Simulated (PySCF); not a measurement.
**Working out the ionisation energy of Cf**

Cf [Rn] 5f10 7s2 (high-spin determinant) → Cf+ [Rn] 5f10 7s1 (high-spin determinant). Calculation: PySCF 2.14, in cc-pVDZ-X2C (9s8p6d4f1g, 100 functions); the spin-free X2C one-electron Hamiltonian (Gaussian nucleus). Frozen: [Xe] 4f14 5d10. Energies in hartree (1 hartree = 27.21139 eV):

| part | Cf (lower) | Cf+ (upper) |
| --- | --- | --- |
| UHF | -32935.422837 | -32935.236269 |
| CCSD correlation | -0.651578 | -0.617981 |
| (T) | -0.024445 | -0.020612 |

**Question.** What does Hartree-Fock give?

**Answer.** (-32935.236269) − (-32935.422837) = 0.186568 hartree = 5.077 eV.

**Question.** What do CCSD and CCSD(T) give?

**Answer.** The CCSD correlation energies differ by 0.033597 hartree = 0.914 eV and the triples by 0.003833 hartree = 0.104 eV, so CCSD gives 5.991 eV and CCSD(T) 6.095 eV.

A first-order spin-orbit estimate adds 0.000 eV to CCSD(T) (valence), giving 6.095 eV against 6.282 eV (measured; NIST Atomic Spectra Database, ionization energies).

One determinant can mix LS terms or lose the atom's symmetry, so its energy needn't be that of a pure term.

A double-zeta basis recovers only part of the correlation energy.

What remains against the reference includes basis incompleteness, the frozen core and higher excitations.
